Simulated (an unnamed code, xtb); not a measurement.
One start, two levels: Al(Me)(OH), ligands placed rigidly round Al1: linear, second arrangement.

```xyz
7

Al     0.2327     0.4765     0.5022
C     -0.3991    -0.8627    -0.9074
H     -1.0217    -1.6418    -0.4610
H      0.4288    -1.3601    -1.4190
H     -0.9977    -0.3594    -1.6711
O      0.7445     1.5614     1.6442
H      1.0125     2.1861     2.3120
```
Charge 0, spin multiplicity 2.

With GFN2-xTB as run in xtb the first stationary point (minimum) lies 1.98 kcal/mol below the start; the intended bonds are there, in a shape that is bent, 130°; point group Cs.

Task: What does r2SCAN0/def2-TZVP, unrestricted as run in the unnamed code give from the same start?

Result: The same connectivity: the first stationary point (minimum) lies 27.7 kcal/mol below the start; the intended bonds are there, in a shape that is bent, 115°; point group Cs.
Bond lengths (Å): Al1–C2 1.958, Al1–O6 1.697, C2–H3 1.091, C2–H4 1.091, C2–H5 1.086, O6–H7 0.951; angles (°): C2–Al1–O6 114.7, Al1–C2–H3 108.9, Al1–C2–H4 108.9, Al1–C2–H5 114.0, H3–C2–H4 107.5, H3–C2–H5 108.6, H4–C2–H5 108.6, Al1–O6–H7 124.9. GFN2-xTB: This xTB method has no spin polarisation; the multiplicity only sets the occupations.
r2SCAN0: <S²> = 0.75. Bonds are judged by distance (1.2 times the sum of covalent radii, 1.32 for bridging hydrogen, 1.5 where pieces are held stiffly; atoms across a flat four-ring of two O, N, S or halogen bridges, and doubly bridged s-block atoms, are not joined).
